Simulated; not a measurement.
Two members of one family (Series AsMe2X), computed with an electronic-structure code in the gas phase. The two geometries come from different levels. Binding counts from free atoms in the multiplicity of their measured ground term, without zero-point energy. A dash marks a value that wasn't run or was left out as unsound. The structures are stationary points that may keep the symmetry of their start.

First: AsMe2H (singlet, charge 0, PBE-D4/def2-SVP geometry).

| atom | x (Å) | y (Å) | z (Å) |
| --- | --- | --- | --- |
| As1 | -0.828 | -0.841 | 0.139 |
| C2 | 0.437 | -0.485 | -1.357 |
| H3 | 1.411 | -0.955 | -1.116 |
| H4 | 0.589 | 0.598 | -1.531 |
| H5 | 0.047 | -0.954 | -2.282 |
| C6 | -0.048 | 0.453 | 1.435 |
| H7 | -0.747 | 0.581 | 2.285 |
| H8 | 0.153 | 1.439 | 0.974 |
| H9 | 0.899 | 0.034 | 1.828 |
| H10 | -1.914 | 0.130 | -0.376 |

```json
{"level": "PBE-D4/def2-SVP", "HOMO (eV)": "-5.69", "LUMO (eV)": "0.11", "gap (eV)": "5.80", "vertical IE (eV)": "–", "vertical triplet (eV)": "–", "binding per atom (eV)": "3.59"}
{"level": "PBE-D4/def2-TZVP", "HOMO (eV)": "-5.77", "LUMO (eV)": "-0.21", "gap (eV)": "5.56", "vertical IE (eV)": "9.00", "vertical triplet (eV)": "5.20", "binding per atom (eV)": "3.57"}
{"level": "r2SCAN-D4/def2-TZVP", "HOMO (eV)": "-6.01", "LUMO (eV)": "0.18", "gap (eV)": "6.19", "vertical IE (eV)": "9.03", "vertical triplet (eV)": "5.24", "binding per atom (eV)": "3.53"}
{"level": "PBE0-D4/def2-SVP", "HOMO (eV)": "-6.81", "LUMO (eV)": "0.95", "gap (eV)": "7.76", "vertical IE (eV)": "–", "vertical triplet (eV)": "–", "binding per atom (eV)": "3.55"}
{"level": "PBE0-D4/def2-TZVP", "HOMO (eV)": "-6.85", "LUMO (eV)": "0.60", "gap (eV)": "7.45", "vertical IE (eV)": "9.05", "vertical triplet (eV)": "5.28", "binding per atom (eV)": "3.53"}
```

Second: AsMe2(NMe2) (singlet, charge 0, r2SCAN-D4/def2-SVP geometry).

```xyz
18

As    1.080   -0.422   -0.339
C     0.805    0.700   -1.933
H     0.400    0.109   -2.767
H     1.779    1.108   -2.246
H     0.117    1.523   -1.689
C     1.784    1.030    0.786
H     1.036    1.834    0.861
H     2.703    1.418    0.320
H     2.040    0.664    1.790
N    -0.716   -0.288    0.289
C    -0.856   -0.702    1.673
C    -1.654   -1.003   -0.558
H    -1.884   -0.484    2.017
H    -0.169   -0.135    2.321
H    -0.676   -1.789    1.847
H    -1.568   -0.668   -1.604
H    -1.534   -2.111   -0.540
H    -2.686   -0.783   -0.228
```

**Question.** Estimate the same table for the second.

**Answer.** 
| level | HOMO (eV) | LUMO (eV) | gap (eV) | vertical IE (eV) | vertical triplet (eV) | binding per atom (eV) |
| --- | --- | --- | --- | --- | --- | --- |
| PBE-D4/def2-SVP | -4.36 | 0.00 | 4.36 | – | – | 3.87 |
| PBE-D4/def2-TZVP | -4.54 | -0.26 | 4.28 | 7.36 | 4.00 | 3.85 |
| r2SCAN-D4/def2-TZVP | -4.76 | -0.03 | 4.73 | – | 4.05 | 3.77 |
| PBE0-D4/def2-SVP | -5.60 | 0.89 | 6.50 | – | – | 3.81 |
| PBE0-D4/def2-TZVP | -5.72 | 0.63 | 6.34 | 7.50 | 4.16 | 3.79 |

Wall-clock times: PBE-D4/def2-SVP single point (2 runs, 10 to 18 atoms), 0.91 to 3.1 s each on 2 threads; PBE0-D4/def2-SVP single point (2 runs, 10 to 18 atoms), 1.2 to 5.5 s each on 2 threads; PBE-D4/def2-SVP relaxation (10 atoms), 4.5 s on 2 threads; PBE-D4/def2-TZVP single point (6 runs, 10 to 18 atoms), 1.4 to 17 s each on 2 threads, plus one NVIDIA H100 GPU for 3 of the runs; r2SCAN-D4/def2-TZVP single point (5 runs, 10 to 18 atoms), 2.6 to 18 s each on 2 threads, plus one NVIDIA H100 GPU for 2 of the runs; PBE0-D4/def2-TZVP single point (6 runs, 10 to 18 atoms), 2.4 to 18 s each on 2 threads, plus one NVIDIA H100 GPU for 3 of the runs; r2SCAN-D4/def2-SVP relaxation (18 atoms), 23 s on 2 threads. They ran on 2 threads of AMD EPYC 7R13, plus one NVIDIA H100 GPU for 8 of the runs. This isn't a like-for-like benchmark. The hosts and some GPUs were shared with other jobs. The program was a development build.
